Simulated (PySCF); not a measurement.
A geometry optimisation on cis-PtH2(CNMe)2 (`[H][Pt]([H])(<-[C-]#[N+]C)<-[C-]#[N+]C`).

Method: PBE0-D3(BJ)/def2-SVP geometry optimisation, gas phase, def2 core potentials past Kr (PySCF 2.14.0). Start geometry: GFN2-xTB. The input is one job of a driver script: a line of settings, then coordinates in Å.

Input:
```
{"job": {"xc": "PBE0", "basis": "def2-SVP", "d3": "d3bj", "grid": 1, "maxiter": 30, "shake": 0.03, "kind": "geom"}, "charge": 0, "multiplicity": 1}
Pt     1.289370     1.188000     0.008790
H      2.729920     1.353270    -0.024160
H      1.217040     2.778660    -0.073650
C     -0.588180     1.417660    -0.003230
N     -1.845870     1.582030    -0.022750
C     -3.215350     1.880450    -0.000080
H     -3.342180     2.938360    -0.035010
H     -3.606460     1.480380     0.902570
H     -3.670000     1.407730    -0.803830
C      1.428340    -0.652460     0.058080
N      1.628610    -1.798530     0.040120
C      1.977260    -3.144770     0.019000
H      2.957380    -3.251950    -0.084920
H      1.439980    -3.607470    -0.847730
H      1.567380    -3.647480     0.910810
```

Estimate the output.

```
step   0  E = -385.49641849  max force = 0.204739
step   1  E = -385.55247885  max force = 0.024300
step   2  E = -385.55378459  max force = 0.005343
step   3  E = -385.55415323  max force = 0.002117
step   4  E = -385.55423157  max force = 0.001229
step   5  E = -385.55425699  max force = 0.001018
step   6  E = -385.55429071  max force = 0.000383
step   7  E = -385.55429895  max force = 0.000283
optimisation converged
```

Energies in Eh; «max force» is the largest Cartesian gradient component in Eh/bohr.

How much energy does the optimisation release, in eV?

E(step 0) − E(last step) = 0.057880 Eh, which is 1.575 eV.

In short: final energy -385.55430 Eh after 7 steps; dipole 7.19 D.

Give the final coordinates.

0.139 Å rms from the input after alignment:
```
atom  x, y, z in Å
Pt1    1.2058    1.2279   -0.0159
H2     2.8091    1.3787   -0.0408
H3     1.3221    2.8332   -0.0394
C4    -0.7616    1.4250    0.0042
N5    -1.9129    1.6354    0.0088
C6    -3.2775    1.9614    0.0140
H7    -3.4078    3.0538   -0.0112
H8    -3.7600    1.5695    0.9217
H9    -3.7770    1.5267   -0.8645
C10    1.4434   -0.7358    0.0031
N11    1.6783   -1.8823    0.0084
C12    2.0297   -3.2406    0.0130
H13    3.1216   -3.3512   -0.0650
H14    1.5612   -3.7590   -0.8371
H15    1.6926   -3.7187    0.9449
```

Hardware: Arm Neoverse V2, one thread, shared host. Cost: 80 s, 0.57 GiB resident at most.
Labels such as C1 count atoms from 1, the log's own numbers from 0.
